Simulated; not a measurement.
The radium ion Ra1.5+, configuration [Hg] 7s2 6p(up 2.5, down 2) (fractional occupations, a model configuration). All-electron calculation, scalar-relativistic Kohn-Sham, LDA (Slater exchange, Perdew-Wang correlation), spin-polarised, spherical densities, point nucleus. Program: a radial shooting solver on a logarithmic mesh with Libxc functionals.

Normalised radial functions P(r) = r R(r), r in bohr:

r	6s up	6p up	7s down
0.0005687	0.0375	0.0007	0.0156
0.0007769	0.0465	0.0011	0.0193
0.00107	0.0576	0.0019	0.0239
0.001462	0.0700	0.0031	0.0291
0.002013	0.0841	0.0052	0.0350
0.00275	0.0980	0.0086	0.0408
0.003787	0.1104	0.0142	0.0459
0.005173	0.1173	0.0230	0.0488
0.007125	0.1135	0.0368	0.0472
0.009733	0.0924	0.0566	0.0384
0.0134	0.0463	0.0840	0.0192
0.01831	-0.0241	0.1154	-0.0100
0.02522	-0.1097	0.1429	-0.0456
0.03445	-0.1714	0.1464	-0.0713
0.04744	-0.1562	0.0989	-0.0649
0.06482	-0.0266	-0.0115	-0.0110
0.08926	0.1706	-0.1520	0.0711
0.1219	0.2472	-0.2039	0.1026
0.1679	0.0399	-0.0565	0.0158
0.2294	-0.2873	0.2052	-0.1199
0.3159	-0.2778	0.2724	-0.1131
0.4316	0.1920	-0.0402	0.0845
0.5944	0.5206	-0.4123	0.2112
0.812	0.1241	-0.3074	0.0232
1.118	-0.6391	0.2788	-0.2815
1.528	-0.9443	0.7695	-0.2707
2.104	-0.6562	0.7791	0.1299
2.874	-0.2535	0.4507	0.5317
3.958	-0.0492	0.1478	0.5892
5.408	-0.0044	0.0261	0.3412
7.447	-0.0001	0.0018	0.0976
10.17	0.0000	0.0000	0.0128

6s up: eigenvalue -49.784 eV, 5 radial nodes at r = 0.0166, 0.0678, 0.174, 0.387, 0.856 bohr, <r> = 1.64 bohr, 90 % of the charge inside 2.33 bohr. 6p up: eigenvalue -30.339 eV, 4 radial nodes at r = 0.0631, 0.180, 0.419, 0.975 bohr, <r> = 2.00 bohr, 90 % of the charge inside 2.88 bohr. 7s down: eigenvalue -12.401 eV, 6 radial nodes at r = 0.0166, 0.0678, 0.174, 0.384, 0.831, 1.93 bohr, <r> = 3.82 bohr, 90 % of the charge inside 5.40 bohr.

Run time: the run behind this took 0.45 s of wall time on one thread of Arm Neoverse N1. The host was shared, so the time is rough.
